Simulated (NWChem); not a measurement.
InNH₅F; SMILES of its parts N.[F][InH2]

```xyz
8

In    -0.2180     0.4353    -0.0065
H     -1.0168     0.9281     1.4401
H     -0.3393     0.9146    -1.6586
F      1.6199    -0.2961     0.3990
N     -0.5050    -1.9026    -0.0595
H     -0.6951    -2.3666    -0.9460
H     -1.0491    -2.3585     0.6707
H      0.4955    -1.9962     0.1599
```
Atoms are numbered in this order, from 1.

Level: PBE0/def2-SVP with def2 effective core potentials on In (NWChem), optimised geometry, unscaled harmonic frequencies. def2 effective core potentials on In; no spin-orbit coupling.

Problem. List the harmonic frequencies with IR intensities, and the thermochemistry.

Solution. 
```tsv
frequency (cm⁻¹)	IR intensity (km/mol)
159	30.0
223	0.0
294	0.5
303	18.4
408	39.4
526	105.1
572	41.8
574	79.6
591	136.1
646	159.6
1129	190.3
1601	21.2
1647	17.1
1813	239.3
1813	124.6
3429	51.3
3598	64.8
3659	42.0
```

```json
{
  "zero_point_energy": "32.8 kcal/mol",
  "thermal correction to the enthalpy at 298.15 K (with zero-point energy)": "37.2 kcal/mol",
  "heat capacity Cv": "20.2 cal/(mol K)",
  "entropy at 298.15 K and 1 atm (symmetry number 1)": "77.1 cal/(mol K)"
}
```

Rigid rotor and harmonic oscillator.
